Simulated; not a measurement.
Ionisation ladder of dubnium, from Db to Db13+. Each ion is in the ground configuration listed by NIST, and IE = E(next ion) - E(this ion). Calculated with a radial shooting solver on a logarithmic mesh with Libxc functionals: non-relativistic Kohn-Sham, TPSS, spin-polarised, spherical densities, point nucleus; open shells are filled with parallel spins first (spin-orbit coupling, left out, can overturn this in heavy ions); meta-GGA in the generalised Kohn-Sham scheme; relativity is left out, which matters for an element this heavy.

| species | configuration | E (hartree) | IE, Delta-SCF (eV) | -e(HOMO) (eV) | HOMO | IE, NIST (eV) | kind | error (eV) |
|---|---|---|---|---|---|---|---|---|
| Db | [Rn] 5f14 6d3 7s2 | -35129.7372 | 9.994 | 3.671 | 7s down | 6.8 | theory | +3.194 |
| Db+ | [Rn] 5f14 6d2 7s2 | -35129.3700 | 12.733 | 10.134 | 7s down | 14 | theory | -1.267 |
| Db2+ | [Rn] 5f14 6d2 7s1 | -35128.9020 | 20.004 | 17.068 | 7s up | 23 | theory | -3.096 |
| Db3+ | [Rn] 5f14 6d2 | -35128.1669 | 34.600 | 29.274 | 6d up | 33 | theory | +1.600 |
| Db4+ | [Rn] 5f14 6d1 | -35126.8954 | 45.676 | 40.038 | 6d up | 43 | theory | +2.676 |
| Db5+ | [Rn] 5f14 | -35125.2168 | 99.637 | 83.160 | 6p | 86 | theory | +13.637 |
| Db6+ | [Rn] 5f13 | -35121.5552 | 121.18 | 99.782 | 6p down | 99 | theory | +22.3 |
| Db7+ | [Rn] 5f12 | -35117.1020 | 143.61 | 117.08 | 6p down | 126 | theory | +17.6 |
| Db8+ | [Rn] 5f11 | -35111.8246 | 166.85 | 135.00 | 6p down | 145 | theory | +21.7 |
| Db9+ | [Rn] 5f10 | -35105.6930 | 190.85 | 153.51 | 6p down | 172 | theory | +18.8 |
| Db10+ | [Rn] 5f9 | -35098.6795 | 215.55 | 172.59 | 6p down | 196 | theory | +19.6 |
| Db11+ | [Rn] 5f8 | -35090.7581 | 240.92 | 192.19 | 6p down | 221 | theory | +20.0 |
| Db12+ | [Rn] 5f7 | -35081.9046 | 274.07 | 212.32 | 6p down | 254 | theory | +20.1 |
| Db13+ | [Rn] 5f6 | -35071.8328 | 301.22 | 233.35 | 6p down | 274 | theory | +27.2 |

Reference values: NIST Atomic Spectra Database (exp. = measured, semi-emp. = semi-empirical, theory = theoretical value adopted there). Errors are taken from the NIST values before rounding. The ionisation energy per charge of the ion left behind rises most, in proportion, at Db5+ ([Rn] 5f14), from 9.135 to 16.606 eV. Relativity is left out here, which matters for elements this heavy. Open shells are spherical and high-spin; term and fine-structure splittings are not resolved.

Cost: 15 timed runs behind this took 0.2 to 4.5 s of wall time each (median 0.22 s), on one thread (processor not recorded).
